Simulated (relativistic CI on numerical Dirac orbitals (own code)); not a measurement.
Radial parameters of Mc XLVI

These numbers are calculated, not measured: Dirac-Coulomb-Breit CI, orbitals from a KLI potential per configuration, model QED (radiative potential, 1s self-energy scaled to tabulated hydrogen-like ionisation energies up to Z = 110 and extrapolated), unscaled Slater integrals (own radial code, finite nucleus).

Slater integrals F^k, G^k are unscaled and averaged over j, outside the closed core [Kr] 4d10 4f14; ζ comes from projecting the Hamiltonian with its Breit term on Σ l·s of the shell.

- 5s2 5p6 5d2: F^2(5d,5d) = 209590, F^4(5d,5d) = 145480, ζ(5d) = 156730 cm⁻¹; <r>(5d) = 0.4901, <r^2>(5d) = 0.2707 (bohr units).
- 5s2 5p6 5d 5f: ζ(5d) = 156930, F^2(5d,5f) = 203480, F^4(5d,5f) = 139830, G^1(5d,5f) = 248240, G^3(5d,5f) = 161540, G^5(5d,5f) = 119160, ζ(5f) = 30472 cm⁻¹; <r>(5d) = 0.4902, <r^2>(5d) = 0.2708, <r>(5f) = 0.5051, <r^2>(5f) = 0.2895 (bohr units).
- 5s2 5p5 5d3: ζ(5p) = 1.6561e+06, F^2(5d,5d) = 209660, F^4(5d,5d) = 145530, F^2(5p,5d) = 214830, G^1(5p,5d) = 260510, G^3(5p,5d) = 167240, ζ(5d) = 157270 cm⁻¹; <r>(5p) = 0.4529, <r^2>(5p) = 0.2309, <r>(5d) = 0.4899, <r^2>(5d) = 0.2705 (bohr units).

(1) Give the Racah parameters of the d shell in 5s2 5p6 5d2.

Averages of the first 10 configurations, taken without configuration mixing, which lowers the lowest level and can move excited configurations by several eV; other configurations of the list can lie among them:

| Configuration | Parity | States | Average energy above the lowest level (eV) |
| --- | --- | --- | --- |
| 5s2 5p6 5d2 | even | 45 | 62.7 |
| 5s2 5p6 5d 5f | odd | 140 | 317.8 |
| 5s2 5p5 5d3 | odd | 720 | 377.0 |
| 5s2 5p6 5d 5g | even | 180 | 547.4 |
| 5s2 5p6 5d 6s | even | 20 | 402.0 |
| 5s2 5p5 5d2 5f | even | 3780 | 630.1 |
| 5s 5p6 5d3 | even | 240 | 711.5 |
| 5s2 5p6 5f 6s | odd | 28 | 658.4 |
| 5s2 5p5 5d2 5g | odd | 4860 | 859.9 |
| 5s2 5p6 5d 6p | odd | 60 | 555.5 |

Results:

(1) B = F²/49 − 5F⁴/441 = 2628 cm⁻¹ and C = 35F⁴/441 = 11546 cm⁻¹.

The run behind this took 1.7 s of wall time on one thread of Arm Neoverse V2. The host was shared, so the time is rough.
